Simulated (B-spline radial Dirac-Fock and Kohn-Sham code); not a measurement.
Method: Dirac-Fock orbitals of the configuration average with a finite nucleus. Computed with a radial B-spline solver.

Q: This computed X-ray form factor belongs to an atom or ion in its tabulated ground configuration. Which?

| sin θ/λ (Å⁻¹) | f₀ |
| --- | --- |
| 0.15 | 57.177 |
| 0.25 | 55.756 |
| 0.3 | 54.810 |
| 0.35 | 53.722 |
| 0.6 | 46.702 |
| 1 | 33.837 |
| 1.4 | 23.961 |
| 3 | 11.610 |
| 3.5 | 9.637 |

A: Ra³⁰⁺, with 58 electrons in [Kr] 4d10 4f12. f₀ tends to the number of electrons as s goes to zero, which the first rows give only roughly, and the rate of fall reflects the nuclear charge, 88.

Q: This computed X-ray form factor belongs to an atom or ion in its tabulated ground configuration. Which?

| sin θ/λ (Å⁻¹) | f₀ |
| --- | --- |
| 0.25 | 34.658 |
| 0.35 | 34.335 |
| 0.45 | 33.913 |
| 0.5 | 33.667 |
| 0.6 | 33.110 |
| 3 | 15.217 |
| 3.5 | 13.005 |
| 5 | 8.358 |
| 6 | 6.562 |

A: Bh⁷²⁺, with 35 electrons in [Ar] 3d10 4s2 4p5. f₀ tends to the number of electrons as s goes to zero, which the first rows give only roughly, and the rate of fall reflects the nuclear charge, 107.

Q: This computed X-ray form factor belongs to an atom or ion in its tabulated ground configuration. Which?

```
sin θ/λ (Å⁻¹)      f₀
         0.05  14.998
         0.15  14.984
         0.48  14.834
         0.95  14.367
         1.19  14.029
          1.5  13.512
         2.36  11.788
         2.97  10.508
         4.69   7.617
```

A: Rf⁸⁹⁺, with 15 electrons in [Ne] 3s2 3p3. f₀ tends to the number of electrons as s goes to zero, which the first rows give only roughly, and the rate of fall reflects the nuclear charge, 104.

Q: This computed X-ray form factor belongs to an atom or ion in its tabulated ground configuration. Which?

```
sin θ/λ (Å⁻¹)     f₀
          0.1  2.999
         0.25  2.997
         0.35  2.993
          0.4  2.991
          0.5  2.986
          0.6  2.980
          0.7  2.973
          1.4  2.895
            5  2.132
```

A: Ta⁷⁰⁺, with 3 electrons in [He] 2s1. f₀ tends to the number of electrons as s goes to zero, which the first rows give only roughly, and the rate of fall reflects the nuclear charge, 73.
